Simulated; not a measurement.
The input for silicon monosulfide in its triplet state, an excited state (the ground state is a singlet):
Input:
```yaml
crystal:
  periodic: [false, false, false]
  atoms:
    - {symbol: Si, position_ang: [-0.00000000, -0.00000000, -1.11967259]}
    - {symbol: S, position_ang: [0.00000000, 0.00000000, 0.97971351]}
basis:
  gaussian:
    orbitals: def2-SVP
magnetization: {spin_polarized: true, initial_magnetization: 2}
correlation: {method: mp2}
```

Question: What does this run give for the SCF-reference <S^2>, total energy?

Answer: 
SCF-reference <S^2>: 2.028
total energy: -686.3388 Eh
